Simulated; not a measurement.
`[BH2][Zn][F]` + `N[SiH](F)F` → `BN[SiH](F)F` + `[F][ZnH]`  (cleavage of the B–Zn bond)

Program: an electronic-structure code. Geometries: PBE0-D4/def2-TZVP. ΔE: electronic, gas phase. CCSD(T)/CBS is the MP2 limit (def2-TZVPP, def2-QZVPP) plus CCSD(T) − MP2 in def2-TZVPP, frozen cores. This one scheme is used for every species. Functionals use def2-TZVPP. B3LYP here is the variant with VWN-RPA as its local correlation; programs differ in this. Scalar relativity is left out up to krypton. Each species was taken in one conformer, which may not be the lowest.

Is it downhill or uphill in electronic energy at CCSD(T)/CBS, and by how much? (An estimate is asked.)

The calculation gave: Downhill: ΔE = -145.8 kJ/mol.

What do these levels give: B3LYP-D4, B3LYP, BHLYP, MP2/def2-SVP, HF/def2-TZVPP, CCSD/def2-TZVPP? (Estimate.)

Computed: B3LYP-D4 -149.6, B3LYP -145.5, BHLYP -149.4, MP2/def2-SVP -167.8, HF/def2-TZVPP -150.9, CCSD/def2-TZVPP -149.5 kJ/mol.

Largest T1 diagnostic among the species: 0.018.

From BLYP to BHLYP (50 % exact exchange), in def2-TZVPP and without D4, ΔE moves by −6.9 kJ/mol. The D4 term adds −4.0 kJ/mol with B3LYP and −2.2 kJ/mol with PBE0; it sums over pairs of atoms, weighted by their polarisabilities, and B3LYP, whose exchange is more repulsive, gets the larger term. Leaving LDA and LC-ωPBE aside and taking each functional with its dispersion term where it has one, the values, not all of them listed here, spread over 7.7 kJ/mol, from B97M-V to revPBE-D4. LDA lies −14.0 kJ/mol from PBE without D4.

Wall times of runs on species here (3 to 9 atoms): revPBE-D4/def2-TZVPP single point (4 runs), 0.76 to 2.2 s each on 2 threads; CCSD(T)/def2-TZVPP single point (2 runs), 2.5 s to 2.1 min each on 2 threads, plus one NVIDIA H100 GPU for one of the runs. They ran on various AMD EPYC, Arm Neoverse and Intel Xeon processors. The hosts and some GPUs were shared, so the times are rough. The program was a development build.
